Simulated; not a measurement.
Hs+, 107 electrons, occupied as [Rn] 5f14 6d5.75 7s1.25 (fractional occupations, a model configuration). Calculated with a radial shooting solver on a logarithmic mesh with Libxc functionals: scalar-relativistic Kohn-Sham, SCAN, spin-unpolarised, spherical densities, finite nucleus; meta-GGA in the generalised Kohn-Sham scheme; Fermi nuclear charge, rms radius 5.97 fm (estimated from 0.836 A^(1/3) + 0.57 fm).

Normalised radial functions P(r) = r R(r), r in bohr:

r              5p
0.001178   0.0148
0.001382   0.0188
0.001609   0.0237
0.001888   0.0302
0.002198   0.0379
0.002579   0.0480
0.003003   0.0600
0.003496   0.0748
0.004102   0.0940
0.004775   0.1162
0.005604   0.1444
0.006524   0.1763
0.007595   0.2135
0.008913   0.2582
0.01038    0.3054
0.01218    0.3583
0.01418    0.4087
0.0165     0.4549
0.01937    0.4921
0.02254    0.5080
0.02646    0.4933
0.0308     0.4389
0.03614    0.3294
0.04208    0.1724
0.04898   -0.0306
0.05748   -0.2718
0.06692   -0.4897
0.07853   -0.6524
0.09142   -0.6861
0.1064    -0.5593
0.1249    -0.2446
0.1454     0.1779
0.1706     0.6310
0.1986     0.9220
0.2331     0.9357
0.2714     0.6120
0.3159     0.0173
0.3707    -0.7189
0.4316    -1.2998
0.5065    -1.6109
0.5896    -1.5709
0.6864    -1.2803
0.8055    -0.8631
0.9377    -0.5044
1.1       -0.2403
1.281     -0.0993
1.491     -0.0339
1.75      -0.0087
2.038     -0.0019
2.391     -0.0003
2.784     0.0000
3.267     0.0000
3.803     0.0000
4.427     0.0000
5.195     0.0000
6.048     0.0000
7.097     0.0000
8.262     0.0000

5p: eigenvalue -423.71 eV, 3 radial nodes at r = 0.0480, 0.137, 0.317 bohr, <r> = 0.560 bohr, 90 % of the charge inside 0.791 bohr.

The run behind this took 0.23 s of wall time on one thread (processor not recorded).
